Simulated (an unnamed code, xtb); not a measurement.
PBE against PBE0 for GeCl3(CH3), multiplicity 1. Each level is taken at its own relaxed geometries (xtb for GFN2-xTB; the unnamed code for the rest; where no basis is named, def2-TZVP; DFT functionals carry a dispersion term only where D3 is named).

The structure compared is the lowest at PBE0 among those that both levels reach and that pass the checks made (modes over 15 cm⁻¹, clear bonding, no singlet with degenerate open orbitals and, where defined, T1 under 0.022 for singlets or 0.03 for open shells and <S²> within 0.1 of the pure value). Its geometry at PBE0:

```xyz
8

Ge     0.3793     0.6570     0.2682
Cl     0.2279     0.8302     2.3926
Cl     2.4575     0.6122    -0.2270
Cl    -0.4470     2.4344    -0.5828
C     -0.5291    -0.9163    -0.3741
H     -0.4276    -0.9666    -1.4580
H     -0.0786    -1.7972     0.0828
H     -1.5824    -0.8537    -0.1017
```
Charge 0, spin multiplicity 1.

```
quantity                                                       GFN2-xTB    PBE   PBE0  PBE − PBE0
-------------------------------------------------------------  --------  -----  -----  ----------
C3v saddle (mode on H atoms) above the C3v minimum (kcal/mol)         -    0.8    0.9        -0.1
mean Cl–Ge bond (Å)                                               2.130  2.160  2.137      +0.023
mean C–Ge bond (Å)                                                2.002  1.946  1.927      +0.019
mean C–H bond (Å)                                                 1.085  1.097  1.090      +0.007
highest mode (cm⁻¹)                                                3043   3100   3178         -78
harmonic zero-point energy (kcal/mol)                             24.44  24.99  25.80       -0.81
```

A dash: that level gave no like point that passes the checks.

Energy differences are electronic, without zero-point terms. The ab initio and DFT runs are restricted. Only some starts were tried; other isomers or loose complexes may lie lower. Modes are matched by rank, not by symmetry. 

PBE0 is itself an approximate functional, so these are differences between two approximations. Differences are taken before rounding.
Bonds are judged by distance (1.2 times the sum of covalent radii, 1.32 for bridging hydrogen, 1.5 where pieces are held stiffly; atoms across a flat four-ring of two O, N, S or halogen bridges, and doubly bridged s-block atoms, are not joined).
